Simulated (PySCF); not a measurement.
# Excitation energy of At⁺ by level of theory

At⁺ [Xe] 4f14 5d10 6s2 6p4 (3P) → At⁺ [Xe] 4f14 5d10 6s2 6p3 6d1 (5D), as a difference of total energies. Computed with PySCF 2.14 in aug-cc-pwCVTZ-DK3 (11s10p8d5f1g, 125 functions), with scalar relativity by spin-free X2C-1e. The calculations carry no spin-orbit coupling.

```json
{"method": "UHF", "excitation energy (eV)": "9.226"}
{"method": "r2SCANh", "excitation energy (eV)": "9.778"}
{"method": "MN15", "excitation energy (eV)": "10.016"}
```

Spin-orbit coupling is strong in these open shells (close to jj coupling). The scalar numbers leave it out and a first-order estimate fails, so it can dominate the gap to the real levels.

The promoted electron is Rydberg-like, and one or two diffuse shells describe it only roughly, which tends to raise the upper state.
